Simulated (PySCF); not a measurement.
PySCF input file for Al(F)(Me)2(OH2) (C₂H₈AlFO), SMILES O.[F][Al]([CH3])[CH3] (of its parts, which are bonded in the computed structure), neutral, multiplicity 1, TDA-B3LYP/def2-SVPD. Coordinates come from a B3LYP-D3(BJ)/def2-SVP optimisation. The structure was generated by enumeration; whether it is a known compound was not checked.

```python
import numpy as np
from pyscf import gto, scf, dft, tdscf

mol = gto.M(
    atom='''
    Al    0.18509861    0.18250650    0.04937814
    F     1.08465361   -0.67973929   -1.12444597
    C     0.87146867    0.08069177    1.87715937
    H     1.21129983   -0.93769009    2.13266930
    H     0.11614049    0.37696153    2.62601088
    H     1.73723125    0.75207754    2.01674086
    C    -0.83564445    1.71080969   -0.64741233
    H    -1.67992795    1.99451828    0.00697807
    H    -1.24221586    1.53131866   -1.65902482
    H    -0.19579264    2.60771995   -0.72640886
    O    -1.19779991   -1.30684556   -0.12168336
    H    -2.02496149   -1.02643031   -0.54331119
    H    -0.72248412   -1.84765082   -0.78057146
    ''',
    basis='def2-SVPD',
    charge=0,
    spin=0,
    max_memory=1600,
    verbose=4,
)
mf = dft.RKS(mol, xc='b3lyp').density_fit(auxbasis='def2-universal-jkfit')
mf.grids.level = 3
mf.conv_tol = 1e-9
mf.max_cycle = 100
mf.kernel()
mf.grids = dft.Grids(mol).set(level=1).build(with_non0tab=True)  # coarser grid for the response kernel
td = tdscf.TDA(mf)
td.singlet = True
td.nstates = 10
td.conv_tol = 1e-4
td.positive_eig_threshold = 1e-6
td.kernel(x0=td.get_init_guess(mf, 15))
td.analyze()
tt = tdscf.TDA(mf)
tt.singlet = False
tt.nstates = 4
tt.conv_tol = 1e-4
tt.positive_eig_threshold = 1e-6
tt.kernel(x0=tt.get_init_guess(mf, 9))
tt.analyze(verbose=3)
```

Program output:

```
PySCF version 2.14.0

[INPUT] verbose = 4
[INPUT] num. atoms = 13
[INPUT] num. electrons = 50
[INPUT] charge = 0
[INPUT] spin (= nelec alpha-beta = 2S) = 0
[INPUT] symmetry False subgroup None
[INPUT] Mole.unit = angstrom
[INPUT] Symbol           X                Y                Z      unit          X                Y                Z       unit  Magmom
[INPUT]  1 Al     0.185098610000   0.182506500000   0.049378140000 AA    0.349785678938   0.344887300953   0.093311161140 Bohr   0.0
[INPUT]  2 F      1.084653610000  -0.679739290000  -1.124445970000 AA    2.049698262921  -1.284521094206  -2.124894925171 Bohr   0.0
[INPUT]  3 C      0.871468670000   0.080691770000   1.877159370000 AA    1.646837112439   0.152485345806   3.547317101461 Bohr   0.0
[INPUT]  4 H      1.211299830000  -0.937690090000   2.132669300000 AA    2.289024933432  -1.771977459819   4.030160891268 Bohr   0.0
[INPUT]  5 H      0.116140490000   0.376961530000   2.626010880000 AA    0.219473718073   0.712354051197   4.962441363328 Bohr   0.0
[INPUT]  6 H      1.737231250000   0.752077540000   2.016740860000 AA    3.282891277536   1.421220575037   3.811087889620 Bohr   0.0
[INPUT]  7 C     -0.835644450000   1.710809690000  -0.647412330000 AA   -1.579139148013   3.232961765352  -1.223431993367 Bohr   0.0
[INPUT]  8 H     -1.679927950000   1.994518280000   0.006978070000 AA   -3.174603734502   3.769093299639   0.013186641178 Bohr   0.0
[INPUT]  9 H     -1.242215860000   1.531318660000  -1.659024820000 AA   -2.347447762991   2.893772876836  -3.135102543656 Bohr   0.0
[INPUT] 10 H     -0.195792640000   2.607719950000  -0.726408860000 AA   -0.369994466806   4.927876515064  -1.372713799858 Bohr   0.0
[INPUT] 11 O     -1.197799910000  -1.306845560000  -0.121683360000 AA   -2.263513781929  -2.469580195504  -0.229948224317 Bohr   0.0
[INPUT] 12 H     -2.024961490000  -1.026430310000  -0.543311190000 AA   -3.826622628891  -1.939672171852  -1.026709349512 Bohr   0.0
[INPUT] 13 H     -0.722484120000  -1.847650820000  -0.780571460000 AA   -1.365297116147  -3.491554023628  -1.475066280052 Bohr   0.0

nuclear repulsion = 239.815277472944
number of shells = 76
number of NR pGTOs = 248
number of NR cGTOs = 174
basis = def2-SVPD
ecp = {}


[settings echo left out]
init E= -498.286573615965
  HOMO = -0.338631020532374  LUMO = -0.0552758290445716  gap/eV = 7.71049
cycle= 1 E= -498.250321110469  delta_E= 0.0363  |g|= 0.916  |ddm|= 4.03
  HOMO = -0.165293685171116  LUMO = -0.0225041761552882  gap/eV = 3.88550
cycle= 2 E= -498.050018804185  delta_E=  0.2  |g|=  1.4  |ddm|= 2.09
  HOMO = -0.253662220900023  LUMO = -0.0414014271273189  gap/eV = 5.77591
cycle= 3 E= -498.420033352826  delta_E= -0.37  |g|= 0.145  |ddm|= 1.19
  HOMO = -0.266961888910453  LUMO = -0.0390048839833645  gap/eV = 6.20303
cycle= 4 E= -498.423947387984  delta_E= -0.00391  |g|= 0.0409  |ddm|= 0.16
  HOMO = -0.262789365443745  LUMO = -0.0362792771129454  gap/eV = 6.16365
cycle= 5 E= -498.42428755785  delta_E= -0.00034  |g|= 0.00991  |ddm|= 0.0419
  HOMO = -0.262568363968796  LUMO = -0.0367758624271275  gap/eV = 6.14413
cycle= 6 E= -498.424304557858  delta_E= -1.7e-05  |g|= 0.00322  |ddm|= 0.0101
  HOMO = -0.262876235051401  LUMO = -0.0368587673316787  gap/eV = 6.15025
cycle= 7 E= -498.424306624681  delta_E= -2.07e-06  |g|= 0.000398  |ddm|= 0.00394
  HOMO = -0.262846671925281  LUMO = -0.0368598186072209  gap/eV = 6.14942
cycle= 8 E= -498.424306658539  delta_E= -3.39e-08  |g|= 9.59e-05  |ddm|= 0.000722
  HOMO = -0.262860726494261  LUMO = -0.0368646659522001  gap/eV = 6.14967
cycle= 9 E= -498.424306661275  delta_E= -2.74e-09  |g|= 1.24e-05  |ddm|= 0.0002
  HOMO = -0.262859552062456  LUMO = -0.0368640243235299  gap/eV = 6.14965
cycle= 10 E= -498.424306661306  delta_E= -3.14e-11  |g|= 5.6e-06  |ddm|= 2.26e-05
  HOMO = -0.262859408045441  LUMO = -0.0368638278251661  gap/eV = 6.14965
Extra cycle  E= -498.424306661298  delta_E= 8.87e-12  |g|= 7.67e-06  |ddm|= 1.45e-05
converged SCF energy = -498.424306661298
tot grids = 46968
Overwritten attributes  positive_eig_threshold  of <class 'pyscf.tdscf.rks.TDA'>


******** <class 'pyscf.tdscf.rks.TDA'> for <class 'pyscf.df.df_jk.DFRKS'> ********
nstates = 10 singlet
deg_eia_thresh = 1.000e-03
wfnsym = None
conv_tol = 0.0001
eigh lindep = 1e-12
eigh level_shift = 0
eigh max_cycle = 100


Excitation energies (eV)
[5.3836391  6.64188295 6.80288505 7.24024239 7.41658733 7.87304378
 8.12272821 8.14077315 8.25826522 8.26598473]

** Singlet excitation energies and oscillator strengths **
Excited State   1:      5.38364 eV    230.30 nm  f=0.0262
      25 -> 26        0.70447
Excited State   2:      6.64188 eV    186.67 nm  f=0.0893
      25 -> 27       -0.70001
Excited State   3:      6.80289 eV    182.25 nm  f=0.0623
      24 -> 26        0.69135
      25 -> 28        0.11300
Excited State   4:      7.24024 eV    171.24 nm  f=0.0069
      25 -> 28        0.66975
      25 -> 29        0.16823
Excited State   5:      7.41659 eV    167.17 nm  f=0.0054
      25 -> 28       -0.17710
      25 -> 29        0.65010
      25 -> 30       -0.17043
Excited State   6:      7.87304 eV    157.48 nm  f=0.0144
      24 -> 27        0.16400
      25 -> 29        0.17751
      25 -> 30        0.65628
Excited State   7:      8.12273 eV    152.64 nm  f=0.0183
      22 -> 26        0.10444
      23 -> 26        0.11141
      24 -> 27       -0.63429
      25 -> 30        0.13792
      25 -> 31        0.16853
Excited State   8:      8.14077 eV    152.30 nm  f=0.0050
      23 -> 26        0.65809
      24 -> 27        0.10599
      25 -> 31       -0.11906
Excited State   9:      8.25827 eV    150.13 nm  f=0.0277
      21 -> 26       -0.24872
      22 -> 26       -0.54590
      24 -> 27       -0.16073
      25 -> 31       -0.25552
      25 -> 32       -0.10686
Excited State  10:      8.26598 eV    149.99 nm  f=0.0229
      21 -> 26       -0.10951
      22 -> 26       -0.25315
      23 -> 26        0.14943
      25 -> 31        0.57248
      25 -> 32        0.21205

** Transition electric dipole moments (AU) **
state          X           Y           Z        Dip. S.      Osc.
  1         0.2180     -0.2075      0.3284      0.1984      0.0262
  2         0.3661     -0.3226      0.5575      0.5489      0.0893
  3        -0.1772     -0.5367     -0.2324      0.3735      0.0623
  4         0.1626     -0.0685      0.0898      0.0392      0.0069
  5        -0.0070     -0.0019      0.1720      0.0296      0.0054
  6        -0.1160      0.2351      0.0765      0.0746      0.0144
  7         0.1791     -0.0749     -0.2327      0.0919      0.0183
  8        -0.0807     -0.0496      0.1268      0.0251      0.0050
  9         0.3550      0.1013      0.0194      0.1367      0.0277
 10        -0.0972      0.1302     -0.2944      0.1130      0.0229

** Transition velocity dipole moments (imaginary part, AU) **
state          X           Y           Z        Dip. S.      Osc.
  1         0.0437     -0.0467      0.0659      0.0084      0.0284
  2         0.0851     -0.0718      0.1299      0.0293      0.0799
  3        -0.0208     -0.1166     -0.0497      0.0165      0.0440
  4         0.0332     -0.0199      0.0189      0.0019      0.0047
  5         0.0063      0.0017      0.0501      0.0026      0.0063
  6        -0.0178      0.0688      0.0211      0.0055      0.0127
  7         0.0154     -0.0492     -0.0602      0.0063      0.0140
  8        -0.0208     -0.0117      0.0358      0.0019      0.0041
  9         0.0897      0.0291     -0.0042      0.0089      0.0196
 10        -0.0136      0.0354     -0.0669      0.0059      0.0130

** Transition magnetic dipole moments (imaginary part, AU) **
state          X           Y           Z
  1         0.1766     -0.0601     -0.1604
  2        -0.2518      0.3414      0.3987
  3        -0.0245      0.0167      0.0291
  4        -0.2559     -0.3548     -0.0538
  5        -0.0947     -0.4570     -0.2668
  6        -0.0222      0.3862      0.1292
  7         0.1712     -0.1719      0.2810
  8        -0.3609     -0.4572      0.0803
  9        -0.6059      0.2255     -0.1735
 10        -0.1073      0.2861     -0.1546


******** <class 'pyscf.tdscf.rks.TDA'> for <class 'pyscf.df.df_jk.DFRKS'> ********
nstates = 4 triplet
deg_eia_thresh = 1.000e-03
wfnsym = None
conv_tol = 0.0001
eigh lindep = 1e-12
eigh level_shift = 0
eigh max_cycle = 100


Excitation energies (eV)
[5.26472984 6.41148151 6.64637085 7.14345505]

** Triplet excitation energies and oscillator strengths **
Excited State   1:      5.26473 eV    235.50 nm  f=0.0000
Excited State   2:      6.41148 eV    193.38 nm  f=0.0000
Excited State   3:      6.64637 eV    186.54 nm  f=0.0000
Excited State   4:      7.14346 eV    173.56 nm  f=0.0000
```

The run converged.

Cost: roughly 2.9 core-minutes.
